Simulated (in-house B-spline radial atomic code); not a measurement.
Radial electron density of the polonium ion Po⁶⁺, [Xe] 4f14 5d10. Method: scalar-relativistic (X2C) r2SCAN0, spin-polarised, spherical fractional occupations, exact exchange averaged over the configuration, Fermi nucleus of rms radius 5.5628 fm. Calculated with a radial B-spline atomic code at the basis-set limit.

One-electron X2C: radii and densities carry no picture-change correction, so inner-shell <1/r> comes out high (for 1s by about 2 % at Z = 33, 5 % at 54, 10 % at 75, 30 % at 118) and <r> low.

Columns: r (bohr), 4πr²n(r) (electrons per bohr), bar.

```
0.000238    3.766 #
0.000293     4.97 #
 0.00036    6.509 ##
0.000443    8.503 ##
0.000544    11.03 ###
0.000669    14.27 ####
0.000823    18.38 #####
 0.00101    23.47 ######
 0.00124    29.77 ########
 0.00153    37.65 ##########
 0.00188     46.9 #############
 0.00231    57.68 ################
 0.00285    70.09 ###################
  0.0035    83.16 #######################
  0.0043    96.39 ###########################
 0.00529    108.6 ##############################
 0.00651    118.2 #################################
   0.008    123.5 ##################################
 0.00984    123.5 ##################################
  0.0121    118.2 #################################
  0.0149    110.1 ##############################
  0.0183    104.2 #############################
  0.0225    105.9 #############################
  0.0277    118.8 #################################
   0.034    139.3 #######################################
  0.0418    156.9 ###########################################
  0.0514    159.1 ############################################
  0.0633    143.7 ########################################
  0.0778    126.8 ###################################
  0.0957    128.6 ####################################
   0.118    146.1 ########################################
   0.145    148.3 #########################################
   0.178    120.2 #################################
   0.219    89.89 #########################
   0.269    90.21 #########################
   0.331      103 ############################
   0.407    90.96 #########################
     0.5    58.86 ################
   0.615    35.77 ##########
   0.756    28.97 ########
    0.93     25.1 #######
    1.14    17.36 #####
    1.41    8.581 ##
    1.73    3.125 #
    2.13   0.7607 
    2.61   0.1203 
    3.22  0.00972 
    3.95 0.0004007
```

On this grid the curve has 4 maxima, near 0.008, 0.0514, 0.145, 0.331 bohr.

The 5p up radial function P(r) = rR(r), positive near the nucleus:

```csv
r (bohr),P
0.000443,0.001563
0.000669,0.002748
0.00101,0.004903
0.00153,0.008926
0.00231,0.01635
0.0035,0.03021
0.00529,0.05518
0.008,0.0984
0.0121,0.1669
0.0183,0.258
0.0277,0.3371
0.0418,0.3094
0.0633,0.05434
0.0957,-0.354
0.145,-0.4111
0.219,0.2505
0.331,0.6748
0.5,-0.2154
0.756,-1.201
1.14,-0.9298
1.73,-0.2585
2.61,-0.02232
```

The calculation behind this took 1.2 s of wall time on one thread (processor not recorded).
